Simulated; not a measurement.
C3H9ClMoO3S, SMILES `C[O][Mo](=[S])([Cl])([O]C)[O]C` at its PBE0-D4/def2-TZVP geometry, where that method's forces vanish. Total charge 0; spin multiplicity 1. Mo: def2 effective core potential.

```xyz
18

C     1.5525   -1.1248    0.8972
O     0.3545   -0.3993    0.8543
Mo   -0.1461    0.8302   -0.4874
S     1.3942    2.2446   -0.4782
Cl   -1.7884    1.4142   -2.0404
O    -1.3644    1.4179    0.7772
C    -1.2303    1.6732    2.1474
O     0.3935   -0.4192   -1.7584
C    -0.1828   -1.5102   -2.4065
H     1.7716   -1.5781   -0.0762
H     1.4591   -1.9105    1.6510
H     2.3856   -0.4619    1.1603
H    -0.7388    0.8219    2.6309
H    -2.2243    1.8165    2.5765
H    -0.6245    2.5716    2.3060
H    -1.0530   -1.1672   -2.9789
H    -0.5083   -2.2699   -1.6868
H     0.5500   -1.9489   -3.0881
```

What forces (eV/Å) does r2SCAN-D4/def2-TZVPP give on these atoms in the Gaussian-basis code of the program? (An estimate is asked.)

The program gave:
```
C1   0.262 -0.171  0.030
O2  -0.177 -0.052  0.207
Mo3 -0.280 -0.023 -0.133
S4   0.434  0.386  0.018
Cl5 -0.121  0.031 -0.122
O6  -0.267  0.049  0.014
C7   0.014  0.074  0.285
O8   0.233 -0.071 -0.162
C9  -0.087 -0.221 -0.127
H10 -0.002  0.002 -0.007
H11  0.000  0.005 -0.008
H12 -0.009  0.000 -0.008
H13 -0.002  0.005  0.001
H14  0.010 -0.005  0.000
H15  0.003 -0.010 -0.001
H16  0.002  0.001  0.005
H17 -0.005  0.000  0.005
H18 -0.007 -0.001  0.004
```

Wall times of runs on this molecule (18 atoms): PBE0-D4/def2-TZVPP single point, 3.5 s; r2SCAN-D4/def2-TZVPP single point, 6 s; PBE0-D4/def2-TZVP relaxation, 39 s. They ran on one NVIDIA H100 GPU, with 4 threads of AMD EPYC 7R13. The hosts and some GPUs were shared, so the times are rough. The program was a development build.
